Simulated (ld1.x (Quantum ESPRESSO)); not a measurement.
Logarithmic derivatives: Ac (Z = 89), PAW

ld1.x (Quantum ESPRESSO) 7.5 input, shortened:

```
&input
   title='Ac', zed=89., rel=1, dft='PZ', iswitch=3,
   config='[Rn] 5f1 6d0 7s2 7p0'
 /
 &inputp
   pseudotype=3, lpaw=.true., tm=.true., lloc=-2, rcloc=2.00,
   nlcc=.true., new_core_ps=.true., rcore=2.05,
   which_augfun='BESSEL', rmatch_augfun=1.30
 /
8
6S  1  0   2.00   0.00  2.45  2.95  0.0
7S  2  0   2.00   0.00  2.45  2.95  0.0
6P  2  1   6.00   0.00  2.75  3.30  0.0
7P  3  1   0.00   0.00  2.75  3.30  0.0
6D  3  2   0.00   0.00  3.25  4.30  0.0
6D  3  2   0.00   3.05  3.25  4.30  0.0
5F  4  3   1.00   0.00  1.85  2.55  0.0
5F  4  3   0.00   3.50  1.85  2.55  0.0
 &test
   configts(1)='5f1 6s2 6p6 6d0 7s2 7p0'
 /
```

The phase is arctan(r·u′/u) with u = r·R(r), unwrapped; energies in Ry, scanned from -5 to 5 Ry. A pole is an energy at which the radial function vanishes at the test radius. The pseudo phase is shifted by a multiple of π to meet the all-electron one at the reference energy, and phase errors are pseudo minus all-electron; the curves can meet again beyond the range given. Levels narrower than the energy grid can be missing from the lists of poles.

```tsv
channel	radius (bohr)	reference energy (Ry)	poles, all-electron	poles, pseudo	unbroken range about the reference energy with phases within 0.05 rad	phase error 1 Ry above the reference energy (rad)
s	4.68	-0.36	0.14, 2.98	0.14, 2.32, 3.89	below 1.1	-0.004
p	4.68	-0.15	-1.49, 0.85, 3.97	-1.49, 0.86, 4.30	below 1.9	+0.002
d	4.68	-0.23	-0.02, 2.10	-0.02, 2.09	below 3.6	-0.011
f	4.68	-0.02	0.04, 1.51, 4.09	0.04, 1.55, 4.10	below 0.5	+0.030
```

The ghost test of this file was not conclusive. Its overlap operator is not positive definite in a basis up to 400 Ry (lowest eigenvalue p -0.02), so the file is unfit for use: the generalised eigenproblem breaks down once the basis is large enough, and its test numbers describe a broken file.

Phases in the s channel:

```csv
E (Ry),all-electron,pseudo
-5.00,1.470,1.470
-4.48,1.464,1.464
-3.96,1.456,1.456
-3.44,1.445,1.445
-2.92,1.436,1.436
-2.40,1.415,1.415
-1.88,1.386,1.386
-1.36,1.332,1.332
-0.84,1.162,1.162
-0.32,-1.005,-1.006
0.20,-1.594,-1.595
0.72,-1.762,-1.768
1.24,-2.317,-2.525
1.76,-4.381,-4.494
2.28,-4.614,-4.700
2.80,-4.693,-5.364
3.32,-4.745,-7.770
3.84,-4.803,-7.849
4.36,-4.920,-7.898
4.88,-5.927,-7.955
```

Cost: the run behind this took 5 s of wall time on one thread (processor not recorded).
